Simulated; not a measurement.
## Worked example: C2H4F2Si → C2H3F2Si + H

Species: C2H4F2Si `C=C[SiH](F)F`, singlet; C2H3F2Si `[H]/[C]=C\[SiH](F)F`, doublet; H atom, doublet. 

Shapes, held fixed at every level: PBE0-D4/def2-TZVP. Flexible molecules stand in one conformer, not always the lowest. Programs: an electronic-structure code. The zero-point and thermal change to 298 K, harmonic and unscaled (PBE0-D4/def2-TZVP), is -29.9 kJ/mol.

At B2PLYP/def2-TZVPP; 1 Eh = 2625.50 kJ/mol:

```
 species  energy (Eh)
C2H4F2Si  -567.753677
C2H3F2Si  -567.074014
       H    -0.498613
```

Question: Work out ΔH(298 K) of the reaction at this level.

Answer: 
1. Products less reactants: (-567.074014) + (-0.498613) − [(-567.753677)] = 0.181050 Eh = +475.3 kJ/mol.
2. With the thermal change: +475.3 + (-29.9) = +445.4 kJ/mol.

Other levels give +342.2 (HF/def2-TZVPP) to +452.6 kJ/mol (wB97M-V/def2-TZVPP). No measured value is set beside it here. Spin contamination: C2H3F2Si (⟨S²⟩ up to 0.92). Open shells run unrestricted unless RO is named.

Time and hardware: 23 timed runs behind this (inputs of 8 to 11 atoms) took 1.3 s to 10 min of wall time each (median 6.5 s), on 2 to 4 threads of Intel Xeon Platinum 8488C (where recorded). Some hosts were shared, so the times are rough. The program was a development build.
